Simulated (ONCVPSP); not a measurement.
Reading a pseudo-wave (At)

Columns: radius, all-electron u(r) and pseudo u(r) of the 5d shell (level -39.62 eV) of astatine in the configuration [Kr] 4d10 4f14 5s2 5p6 5d10 6s2 6p5; PBE, scalar-relativistic, ONCV scheme, ONCVPSP 4.0.1.

```csv
r (bohr),all-electron,pseudo
0.075,0.3524,0.0026
0.150,0.1692,0.0199
0.225,-0.3351,0.0635
0.300,-0.5621,0.1397
0.375,-0.4621,0.2480
0.450,-0.1782,0.3819
0.525,0.1580,0.5301
0.600,0.4685,0.6787
0.675,0.7174,0.8143
0.750,0.8962,0.9257
0.825,1.0091,1.0059
0.900,1.0663,1.0522
0.975,1.0798,1.0659
1.050,1.0610,1.0512
1.125,1.0198,1.0142
1.200,0.9639,0.9612
1.275,0.8994,0.8983
1.350,0.8309,0.8305
1.425,0.7614,0.7612
1.500,0.6933,0.6932
1.575,0.6280,0.6279
1.650,0.5665,0.5663
1.725,0.5092,0.5091
1.800,0.4563,0.4562
1.875,0.4080,0.4079
1.950,0.3639,0.3639
```

(1) How many radial nodes do the two functions have?

(2) At about which radius was the pseudo-wave matched?

(3) Where does each function peak?

(4) Is the pseudo-wave norm-conserving?

Results:

(1) The all-electron 5d function has n − l − 1 = 2; the pseudo-wave has 0, since the states of the same l below it are removed with the core.

(2) 1.50 bohr. The columns agree to 0.0005 from 1.35 bohr on; several derivatives are matched, so the curves merge somewhat inside the radius.

(3) Outermost all-electron maximum near 0.97 bohr, pseudo maximum near 0.97 bohr (to the table’s step).

(4) Yes: the ONCV scheme keeps the norm inside the radius equal to the all-electron one, which fixes the energy derivative of the logarithmic derivative at the level.

Timing: the ONCVPSP run behind this needed 6.7 s of wall time on one thread (processor not recorded). Launch command: `oncvpsp.x < At.dat > At.out`.
